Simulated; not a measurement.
Valence configurations of Cm+ (all share [Rn]). Calculated with a radial shooting solver on a logarithmic mesh with Libxc functionals: Dirac Kohn-Sham, LDA (Slater exchange, Perdew-Wang correlation), spin-unpolarised, spherical densities, finite nucleus; open shells fill j = l - 1/2 first; Fermi nuclear charge, rms radius 5.8153 fm. Energies are relative to 5f7 7s2; eigenvalues in eV.

[
 {"valence": "5f7 7s2", "E (eV)": "0.000", "e(5f5/2)": "-15.062", "e(5f7/2)": "-13.666", "e(6d3/2)": "-", "e(7p1/2)": "-", "e(7s1/2)": "-10.730"},
 {"valence": "5f7 6d1 7s1", "E (eV)": "1.527", "e(5f5/2)": "-13.545", "e(5f7/2)": "-12.158", "e(6d3/2)": "-8.391", "e(7p1/2)": "-", "e(7s1/2)": "-10.072"},
 {"valence": "5f5 7s2 7p2", "E (eV)": "25.532", "e(5f5/2)": "-28.723", "e(5f7/2)": "-", "e(6d3/2)": "-", "e(7p1/2)": "-9.484", "e(7s1/2)": "-14.264"},
 {"valence": "5f7 7p2", "E (eV)": "7.705", "e(5f5/2)": "-17.059", "e(5f7/2)": "-15.657", "e(6d3/2)": "-", "e(7p1/2)": "-7.934", "e(7s1/2)": "-"},
 {"valence": "5f6.5 6d0.5 7s2", "E (eV)": "2.467", "e(5f5/2)": "-16.973", "e(5f7/2)": "-15.532", "e(6d3/2)": "-9.955", "e(7p1/2)": "-", "e(7s1/2)": "-11.030"},
 {"valence": "5f7 7s1 7p1", "E (eV)": "3.810", "e(5f5/2)": "-16.081", "e(5f7/2)": "-14.682", "e(6d3/2)": "-", "e(7p1/2)": "-7.475", "e(7s1/2)": "-11.325"},
 {"valence": "5f7.5 7s1 7p0.5", "E (eV)": "0.806", "e(5f5/2)": "-12.983", "e(5f7/2)": "-11.635", "e(6d3/2)": "-", "e(7p1/2)": "-6.794", "e(7s1/2)": "-10.393"},
 {"valence": "5f6.5 7s2 7p0.5", "E (eV)": "3.977", "e(5f5/2)": "-18.319", "e(5f7/2)": "-16.872", "e(6d3/2)": "-", "e(7p1/2)": "-7.645", "e(7s1/2)": "-11.665"},
 {"valence": "5f5.5 7s1.5 7p2", "E (eV)": "18.936", "e(5f5/2)": "-25.623", "e(5f7/2)": "-", "e(6d3/2)": "-", "e(7p1/2)": "-9.104", "e(7s1/2)": "-13.678"},
 {"valence": "5f5.5 6d2 7s1 7p0.5", "E (eV)": "12.446", "e(5f5/2)": "-20.602", "e(5f7/2)": "-", "e(6d3/2)": "-10.945", "e(7p1/2)": "-7.477", "e(7s1/2)": "-11.521"}
]

NIST lists [Rn] 5f7 7s2 as the ground configuration; this level of theory agrees among the configurations tried. The energies are those of spherical spin-averaged densities, not of single terms.

Cost: 10 timed runs behind this needed 0.26 to 0.29 s of wall time each (median 0.28 s), on one thread (processor not recorded).
